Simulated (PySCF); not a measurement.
Complete the table, then read it.

| no. | species (SMILES) | atoms | electrons | dipole moment (D) | HOMO energy (eV) | LUMO energy (eV) | smallest rotational constant (GHz) |
| --- | --- | --- | --- | --- | --- | --- | --- |
| 1 | CC(C)P(C[SiH3])C(F)(F)F | 22 | 98 | 2.60 | ? | 0.25 | 0.541 |
| 2 | C=CC[C@@H]1OC[C@@H]1OC(C)=O | 23 | 84 | 1.76 | -7.31 | 0.07 | 0.691 |
| 3 | Cc1ccc(C2CC2)cc1 | 22 | 72 | ? | -6.42 | -0.08 | 0.671 |
| 4 | CCO[Si@H](/C=C/[SiH3])NC | 24 | 88 | 0.56 | -6.65 | -0.85 | 0.422 |
| 5 | CC(C)c1ccc2c(c1)C2 | 22 | 72 | 0.38 | -6.59 | -0.25 | 0.785 |
| 6 | CCO[Si@H](/C=C\[SiH3])NC | 24 | 88 | 2.08 | ? | -0.74 | 0.553 |
| 7 | CCP(C[SiH3])CC(F)(F)F | 22 | 98 | 3.24 | ? | 0.42 | 0.444 |

Levels: PBE0/pcSseg-1 for dipole moment, HOMO energy and LUMO energy; GFN2-xTB for smallest rotational constant. Geometries: GFN2-xTB. Each SMILES stands for a single optimised conformer of the isolated species, non-relativistic unless stated. Electronic properties by PySCF.

The conformers computed, where there is a choice (atom-mapped SMILES and torsion angles):
- `[CH3:1][CH:2]([CH3:3])[P:4]([CH2:5][SiH3:6])[C:7]([F:8])([F:9])[F:10]`: C1–C2–P4–C5 -159°, C2–P4–C5–Si6 176°, C2–P4–C7–F8 -164°
- `[CH2:1]=[CH:2][CH2:3][C@@H:4]1[O:5][CH2:6][C@@H:7]1[O:8][C:9]([CH3:10])=[O:11]`: C1–C2–C3–C4 -135°, C2–C3–C4–O5 177°, C6–C7–O8–C9 162°, C7–O8–C9–C10 179°
- `[CH3:1][c:2]1[cH:3][cH:4][c:5]([CH:6]2[CH2:7][CH2:8]2)[cH:9][cH:10]1`: C4–C5–C6–C7 36°
- `[CH3:1][CH2:2][O:3][Si@H:4](/[CH:5]=[CH:6]/[SiH3:7])[NH:8][CH3:9]`: C1–C2–O3–Si4 -174°, C2–O3–Si4–C5 -58°, O3–Si4–C5–C6 74°, O3–Si4–N8–C9 -175°
- `[CH3:1][CH:2]([CH3:3])[c:4]1[cH:5][cH:6][c:7]2[c:8]([cH:9]1)[CH2:10]2`: C1–C2–C4–C5 -62°
- `[CH3:1][CH2:2][O:3][Si@H:4](/[CH:5]=[CH:6]\[SiH3:7])[NH:8][CH3:9]`: C1–C2–O3–Si4 175°, C2–O3–Si4–C5 180°, O3–Si4–C5–C6 -2°, O3–Si4–N8–C9 180°
- `[CH3:1][CH2:2][P:3]([CH2:4][SiH3:5])[CH2:6][C:7]([F:8])([F:9])[F:10]`: C1–C2–P3–C4 83°, C2–P3–C4–Si5 178°, C2–P3–C6–C7 91°, P3–C6–C7–F8 56°

Row 1: the HOMO energy?

-7.43 eV.

Row 3: the dipole moment?

0.12 D.

Row 6: the HOMO energy?

-6.71 eV.

Row 7: the HOMO energy?

-7.06 eV.

In the completed table, which rows hold the lowest and the highest smallest rotational constant, and what is the mean?

Row 4 the lowest (0.422 GHz), row 5 the highest (0.785 GHz); the mean over the 7 rows is 0.587 GHz.

In the completed table, which rows hold the lowest and the highest HOMO energy, and what is the mean?

Row 1 the lowest (-7.43 eV), row 3 the highest (-6.42 eV); the mean over the 7 rows is -6.88 eV.

What is the HOMO–LUMO gap, row by row?

row 1: 7.68, row 2: 7.38, row 3: 6.34, row 4: 5.80, row 5: 6.34, row 6: 5.97, row 7: 7.48 eV.

Cost: 7 timed runs behind this (PBE0/pcSseg-1 NMR shielding; inputs of 22 to 24 atoms) took 40 s to 2.7 min of wall time each (median 66 s), on one thread of various Arm Neoverse and Intel Xeon processors (where recorded). Some hosts were shared with other jobs.
